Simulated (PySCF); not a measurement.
Match the calculated data to a structure.

* Polarisability: 89.1 au [CAM-B3LYP/def2-SVPD]
* Dipole: 1.74 D [CAM-B3LYP/def2-SVPD]
* Rotational structure: rotational constants A, B, C: 2.935, 1.159, 0.899 GHz [PBE0-D3(BJ)/def2-SVP]
* UV, strongest line: among the 6 lowest singlet transitions: S2 at 6.90 eV (180 nm, f = 0.331) [TDDFT CAM-B3LYP/def2-SVPD]
* UV, first state: lowest singlet excitation: 5.88 eV (211 nm, f = 0.002) [TDDFT CAM-B3LYP/def2-SVPD]

Electronic properties: PySCF, gas phase, density fitting. Levels stand in brackets. One conformer (not necessarily the lowest) at the PBE0-D3(BJ)/def2-SVP geometry, without solvent, vibrations or thermal averaging.

Question: Which candidate is it?
A. `CCCc1ccoc1`
B. `CCCC#CC(=O)OC`
C. `C=C1C[C@@H](C(=O)O)[C@@H]1C`

Answer: C. It is `C=C1C[C@@H](C(=O)O)[C@@H]1C`. Numbering: `[CH2:1]=[C:2]1[CH2:3][C@@H:4]([C:5](=[O:6])[OH:7])[C@@H:8]1[CH3:9]`. Its formula, C7H10O2, gives 3 degrees of unsaturation: 1 ring and 2 π bonds in the structure found. The optimised geometry has point group C1 and is an asymmetric top.

The others, at the same levels:
- `CCCC#CC(=O)OC` fails: its computed lowest singlet excitation is 4.99 eV (249 nm, f = 0.000) (against 5.88 eV), strongest line among the 6 lowest singlet transitions is S5 at 7.39 eV (168 nm, f = 0.129) (against S2 at 6.90 eV) and static isotropic polarisability is 94.3 au (against 89.1 au).
- `CCCc1ccoc1` fails: its computed lowest singlet excitation is 6.20 eV (200 nm, f = 0.139) (against 5.88 eV), static isotropic polarisability is 83.0 au (against 89.1 au) and rotational constant A is 4.403 GHz (against 2.935 GHz).

Each candidate is one conformer, not necessarily the lowest. The conformers computed, where there is a choice (atom-mapped SMILES and torsion angles):
- `[CH2:1]=[C:2]1[CH2:3][C@@H:4]([C:5](=[O:6])[OH:7])[C@@H:8]1[CH3:9]`: C3–C4–C5–O6 9°, H–O7–C5–C4 -177°
- `[CH3:1][CH2:2][CH2:3][C:4]#[C:5][C:6](=[O:7])[O:8][CH3:9]`: C1–C2–C3–C4 62°, C5–C6–O8–C9 179°
- `[CH3:1][CH2:2][CH2:3][c:4]1[cH:5][cH:6][o:7][cH:8]1`: C1–C2–C3–C4 -62°, C2–C3–C4–C5 -64°

Wall-clock times with 18 to 19 atoms in the input: TDDFT CAM-B3LYP/def2-SVPD (3 runs), 2 to 3.3 min each; PBE0-D3(BJ)/def2-SVP geometry optimisation (2 runs), 1.7 to 13 min each. They ran on one thread (processor not recorded). The times give a sense of scale, and aren't a controlled comparison.
